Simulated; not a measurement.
Reactions of `C[CH]([GeH3])C#N`.

Computed with an electronic-structure code on PBE0-D4/def2-TZVP structures; ΔE is electronic, products minus reactants. CBS: MP2 limit from def2 TZ/QZ plus the TZ coupled-cluster correction, frozen cores. This one scheme is used for every species. DFT in def2-TZVPP. B3LYP here is the variant with VWN-RPA as its local correlation; programs differ in this. For Ga, Ge outer-core shells are correlated without core-valence functions, which leaves a few kJ/mol of doubt a bond. Scalar relativity is left out up to krypton. One conformer a species, not always the lowest.

| reaction | B3LYP-D4 (kJ/mol) | MP2/CBS(def2) (kJ/mol) | CCSD(T)/CBS(def2) (kJ/mol) |
| --- | --- | --- | --- |
| `C[CH]([GeH3])C#N` + `F[SiH](Cl)Cl` → `F[Si](Cl)(Cl)[GeH3]` + `CCC#N` | -37 | -22 | -28 |
| `C[CH]([GeH3])C#N` + `N[SiH](F)Cl` → `F[SiH](Cl)[NH][GeH3]` + `CCC#N` | -28 | -23 | -26 |
| `C[CH]([GeH3])C#N` + `CCN` → `CC[NH][GeH3]` + `CCC#N` | -17 | -14 | -15 |
| `C[CH]([GeH3])C#N` + H₂O → `[OH][GeH3]` + `CCC#N` | -39 | -26 | -30 |
| `C[CH]([GeH3])C#N` + `CO[SiH](F)OC` → `CO[Si](F)(C#N)OC` + `C[CH2][GeH3]` | -43 | -43 | -46 |
| `C[CH]([GeH3])C#N` + `[SiH3][GaH2]` → `N#C[SiH2][GaH2]` + `C[CH2][GeH3]` | -41 | -44 | -45 |

Largest T1 diagnostic: 0.014, for `N#C[SiH2][GaH2]`.

Wall-clock times of runs on species here: PBE0-D4/def2-TZVP vibrational analysis (11 runs), 0.8 s to 2.8 min each. They ran on 2 to 4 threads of various AMD EPYC, Arm Neoverse and Intel Xeon processors (where recorded), plus one NVIDIA H100 GPU for one of the runs. Some shared hosts and GPUs; development build.
